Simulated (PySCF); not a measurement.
Several orderings of computed values.

Species are written as SMILES; each is one conformer at its optimised geometry, gas phase, non-relativistic unless stated; the electronic structure was computed with PySCF and density fitting.

The conformers computed, where there is a choice (atom-mapped SMILES and torsion angles):
- `[CH3:1][Si@@H:2]1[CH:3]=[CH:4][O:5][C@H:6]1[S@@:7]([CH3:8])=[O:9]`: O5–C6–S7–C8 46°
- `[O:1]=[P@@:2]([O-:3])([OH:4])[c:5]1[cH:6][cH:7][cH:8][cH:9][c:10]1[F:11]`: O1–P2–C5–C6 110°, H–O4–P2–O1 29°
- `[O:1]=[S:2](=[O:3])([OH:4])[C:5]([F:6])([F:7])[F:8]`: O1–S2–C5–F6 -56°, H–O4–S2–O1 11°
- `[NH2:1][P:2]([c:3]1[cH:4][cH:5][o:6][cH:7]1)[N:8]([SiH3:9])[SiH3:10]`: N1–P2–C3–C4 178°, N1–P2–N8–Si9 -52°, H–N1–P2–C3 75°, H–N1–P2–C3 -167°
- `[CH2:1]1[CH2:2][CH:3]1[c:4]1[n:5][n:6][s:7][n:8]1`: C2–C3–C4–N5 34°
- `[CH3:1][S@@:2](=[O:3])[C@H:4]1[CH2:5][C@H:6]([O:7][SiH3:8])[S:9]1`: C1–S2–C4–C5 -158°, C5–C6–O7–Si8 -165°
- `[CH3:1][CH2:2][c:3]1[cH:4][c:5]([CH3:6])[cH:7][p:8]1[SiH3:9]`: C1–C2–C3–C4 105°

The conformers of `CCCN1[SiH2]N[SiH2]N[SiH2]1` aren't listed.

Problem. Rank by smallest rotational constant, highest first (GFN2-xTB).
A. `O=S(=O)(O)C(F)(F)F`
B. `C[Si@@H]1C=CO[C@H]1[S@@](C)=O`
C. `c1cc([P@]([O-])(O)=O)c(F)cc1`
D. `N(P(N)c1cocc1)([SiH3])[SiH3]`

Solution. A (1.547 GHz), B (0.797 GHz), C (0.620 GHz), D (0.569 GHz).

Problem. Rank by HOMO energy, lowest first (PBE0/pcSseg-1 at GFN2-xTB geometries).
A. `FC(F)(S(=O)(O)=O)F`
B. `CCCN1[SiH2]N[SiH2]N[SiH2]1`
C. `C[Si@@H]1C=CO[C@H]1[S@@](C)=O`
D. `Cc1cc(C)p([SiH3])c1C`

Solution. A (-9.96 eV), B (-6.71 eV), C (-6.57 eV), D (-6.03 eV).

Problem. Give the two extremes of that set in hartree.

Solution. `O=S(=O)(O)C(F)(F)F`: -0.366 Eh; `Cc1cc(C)p([SiH3])c1C`: -0.221 Eh.

Problem. Rank by HOMO–LUMO gap, highest first (PBE0/pcSseg-1 at GFN2-xTB geometries).
A. `NP(c1ccoc1)N([SiH3])[SiH3]`
B. `O=S(=O)(O)C(F)(F)F`
C. `Cc1[pH]c([SiH3])c(C)c1C`
D. `n1nc(C2CC2)ns1`
E. `C[Si@@H]1C=CO[C@H]1[S@@](C)=O`

Solution. B (10.10 eV), E (6.43 eV), A (6.02 eV), D (5.88 eV), C (5.28 eV).

Problem. Rank by dipole moment, highest first (PBE0/pcSseg-1 at GFN2-xTB geometries).
A. `C[Si@@H]1C=CO[C@H]1[S@@](C)=O`
B. `NP(C1=COC=C1)N([SiH3])[SiH3]`
C. `CCc1cc(C)cp1[SiH3]`
D. `C1[C@@H](S[C@H]1[S@](=O)C)O[SiH3]`
E. `Cc1[pH]c([SiH3])c(C)c1C`
F. `n1c(C2CC2)nns1`

Solution. A (2.83 D), D (2.41 D), E (2.16 D), F (1.64 D), C (1.20 D), B (0.94 D).

Problem. Give the two extremes of that set in atomic units.

Solution. `NP(c1ccoc1)N([SiH3])[SiH3]`: 0.37 au; `C[Si@@H]1C=CO[C@H]1[S@@](C)=O`: 1.12 au.

Run times: 10 timed runs behind this (PBE0/pcSseg-1 NMR shielding; inputs of 9 to 24 atoms) needed 14 s to 2.3 min of wall time each (median 61 s), on one thread of various AMD EPYC, Arm Neoverse and Intel Xeon processors (where recorded). Some hosts were shared, so the times are rough.
